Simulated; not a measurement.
Reactions of C2H6SSi, SMILES `CC[Si]S`.

Gas-phase electronic energies from the program, PBE0-D4/def2-TZVP geometries. CBS: MP2 limit from def2 TZ/QZ plus the TZ coupled-cluster correction, frozen cores. Small cases extrapolate CCSD(T) itself. DFT in def2-TZVPP. Elements past krypton have def2 core potentials. For Br, Ga, Sn outer-core shells are correlated without core-valence functions, which leaves a few kJ/mol of doubt a bond. Scalar relativity is left out up to krypton. One conformer a species, not always the lowest.

| reaction | PBE0-D4 (kJ/mol) | CCSD/CBS(def2) (kJ/mol) | PBE-D4 (kJ/mol) | CCSD(T)/CBS(def2) (kJ/mol) |
| --- | --- | --- | --- | --- |
| `CC[Si]S` + NH₃ → `N[Si]S` + `CC` | -118 | -122 | -116 | -120 |
| `CC[Si]S` + H–F → `CC[Si]F` + H₂S | -44 | -58 | -42 | -52 |
| `CC[Si]S` + CH₃SH → `CC[Si]SC` + H₂S | 0 | 2 | -2 | -1 |
| `CC[Si]S` + `[OH][Sn][Cl]` → `C[O][Sn][Cl]` + `C[Si]S` | 24 | 27 | 22 | 27 |
| `CC[Si]S` + `OP[SiH3]` → `CC[SiH2]PO` + `[SiH]S` | -13 | -13 | -12 | -13 |
| `CC[Si]S` + `[NH2][SnH3]` → `CC[NH][SnH3]` + `[SiH]S` | 57 | 54 | 57 | 55 |
| `CC[Si]S` + HCl → `S[Si]Cl` + `CC` | -147 | -146 | -148 | -146 |
| `CC[Si]S` + `[OH][GaH][OH]` → `C[O][GaH][OH]` + `C[Si]S` | 41 | 43 | 40 | 44 |
| `CC[Si]S` + `[SiH3]N[SiH3]` → `[SiH3]N([SiH3])[Si]S` + `CC` | -107 | -104 | -108 | -108 |
| `CC[Si]S` + HBr → `S[Si]Br` + `CC` | -150 | -148 | -150 | -147 |

Largest T1 diagnostic: 0.017, for `C[O][Sn][Cl]`.

Extrapolated directly: `CC[Si]S` + NH₃ → `N[Si]S` + `CC`; `CC[Si]S` + HCl → `S[Si]Cl` + `CC`.

Wall times of runs on species here (2 to 14 atoms): PBE-D4/def2-TZVPP single point (25 runs), 0.2 to 6 s each on 2 to 4 threads; PBE0-D4/def2-TZVP vibrational analysis (24 runs), 1.2 s to 7.4 min each on 2 to 4 threads, plus one NVIDIA H100 GPU for one of the runs. They ran on various AMD EPYC, Arm Neoverse and Intel Xeon processors (where recorded). Some hosts and some GPUs were shared, and the program was a development build.
